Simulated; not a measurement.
One group Y is varied and pulled off as a radical: adamantane-like cage (HSi)3(YSi)O6. All species are isolated molecules in the gas phase. Each species was relaxed from one start; no search for lower structures was made at this level. Strings in code marks are SMILES.

Level of theory: B3LYP-D3(BJ)/def2-SVP. All candidates: neutral, multiplicity 1. B3LYP has the VWN-RPA correlation part, as in Gaussian.

HOMO–LUMO gap: 9.62 eV
HOMO: -8.78 eV
LUMO: 0.84 eV

Q: Identify which member has these values.
A. adamantane-like cage (HSi)3(ethylSi)O6
B. adamantane-like cage (HSi)3(2,2,2-trifluoroethylSi)O6
C. adamantane-like cage (HSi)3(allylSi)O6
D. adamantane-like cage (HSi)3(cyclopentylSi)O6

A: A, adamantane-like cage (HSi)3(ethylSi)O6. The others give adamantane-like cage (HSi)3(allylSi)O6: 7.11 eV, -7.17 eV, -0.06 eV; adamantane-like cage (HSi)3(2,2,2-trifluoroethylSi)O6: 9.65 eV, -9.08 eV, 0.57 eV; adamantane-like cage (HSi)3(cyclopentylSi)O6: 9.45 eV, -8.55 eV, 0.89 eV
